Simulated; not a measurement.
Results of a calculation; reference values are marked as such.
Pu93+, configuration 1s1. Code: a radial shooting solver on a logarithmic mesh with Libxc functionals. Model: scalar-relativistic Kohn-Sham, PBE, spin-polarised, spherical densities, finite nucleus; open shells are filled with parallel spins first (spin-orbit coupling, left out, can overturn this in heavy ions); Fermi nuclear charge, rms radius 5.8948 fm.

Normalised radial functions P(r) = r R(r), r in bohr:

```
   r/bohr * 2s up (the largest magnitude, 4.52, reaches the edge; | marks zero)
0.0009274                             |       *
 0.001124                             |       *
 0.001351                             |        *
 0.001624                             |         *
 0.001952                             |          *
 0.002346                             |           *
  0.00282                             |            *
 0.003389                             |             *
 0.004107                             |              *
 0.004936                             |              *
 0.005934                             |              *
 0.007132                             |             *
 0.008573                             |            *
  0.01031                             |         *
  0.01239                             |     *
  0.01501                             | *
  0.01804                         *   |
  0.02169                   *         |
  0.02607            *                |
  0.03133       *                     |
  0.03766   *                         |
  0.04527  *                          |
  0.05485    *                        |
  0.06593        *                    |
  0.07925             *               |
  0.09526                   *         |
   0.1145                        *    |
   0.1376                           * |
   0.1654                            *|
```

2s up (empty): eigenvalue -35581 eV, 1 radial node at r = 0.0158 bohr, <r> = 0.0528 bohr, 90 % of the charge inside 0.0822 bohr.

Time and hardware: the calculation behind this took 0.03 s of wall time on one thread (processor not recorded).
